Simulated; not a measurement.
Input (wB97X/def2-TZVPD):

Input:
```yaml
crystal:
  periodic: [false, false, false]
  atoms:
    - {symbol: Al, position_ang: [-0.00000000, -0.00000000, -1.72860302]}
    - {symbol: O, position_ang: [0.00000000, 0.00000000, 0.00000000]}
    - {symbol: Al, position_ang: [0.00000000, 0.00000000, 1.72860302]}
basis:
  gaussian:
    orbitals: def2-TZVPD
hamiltonian:
  xc: {name: wB97X}
total_charge: -1
magnetization: {spin_polarized: true, initial_magnetization: 1}
```

Output:

```
WARN dft: RAYON_NUM_THREADS=1 ignored (pool sized by the plan → 1); use --threads N
Functional definition: wB97X
integrals: 0.06 GiB planned
730 factors; their error is unknown
integrals: 0.10 GiB planned
213 factors; integrals over basis functions are off by at most 2.2e-4 eV
mean field: 0.71 GiB planned
mean field evaluation 1: about -15242.1558 eV, gradient 6.0e0 eV
mean field evaluation 2: about -15242.5722 eV, gradient 2.8e0 eV
mean field evaluation 4: about -15242.6681 eV, gradient 7.8e-1 eV
mean field evaluation 8: about -15242.6814 eV, gradient 3.7e-2 eV
mean field evaluation 16: about -15242.7005 eV, gradient 6.7e-5 eV
mean field evaluation 32: about -15242.7219 eV, gradient 5.8e-6 eV
mean field -15242.72187938 eV, -560.1596971793 hartree, gradient 1.0e-6 eV, S^2 0.758191; 6 other end points of the search recorded, 0 dependent functions left out
reference -15242.72185539 eV, -560.1596962976 hartree; 18, 17 occupied and 108, 109 virtual orbitals, 730 factors
Total energy: -15242.72185539 eV, -560.1596962976 hartree
```
